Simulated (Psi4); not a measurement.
Psi4 was given this input:
```
memory 2 GB

molecule {
1 2
  Si    0.82446069    1.13111730    1.47382956
  Si    1.91082162   -0.58695892    0.19217550
  Si    0.23512630   -1.73658094   -1.01238863
  Si   -1.76213005   -0.48865856   -0.83135257
  Si   -1.20208739    1.63120250    0.14810444
  H     0.34054726    0.70429964    2.78855113
  H     1.50627382    2.39621538    1.74171356
  H     2.67542003   -1.34807890    1.18094139
  H     2.88994674    0.12526055   -0.63345913
  H     0.04845878   -3.07975288   -0.46014223
  H     0.62423593   -1.87293977   -2.41730747
  H    -2.77128127   -1.06103311    0.06391467
  H    -2.45349808   -0.14427250   -2.07438411
  H    -0.79943115    2.66650042   -0.80625575
  H    -2.14734844    2.31210189    1.03127161
}

set basis 6-31g*
set reference uks

energy('blyp')
print_variables()
```

**Question.** Predict the number of basis functions from BLYP/6-31G* run with Psi4.

**Answer.** 115

**Question.** Predict the <S^2> from BLYP/6-31G*.

**Answer.** 0.752

**Question.** What is the computed total energy (BLYP/6-31G*)?

**Answer.** -1453.0136 Eh

**Question.** Give the nuclear repulsion energy at the level BLYP/6-31G*.

**Answer.** 485.0554 Eh

These values belong to the state on which the SCF converged, which isn't shown to be the lowest.

**Question.** Roughly what does it cost on one core?

**Answer.** very roughly 28 core-seconds.
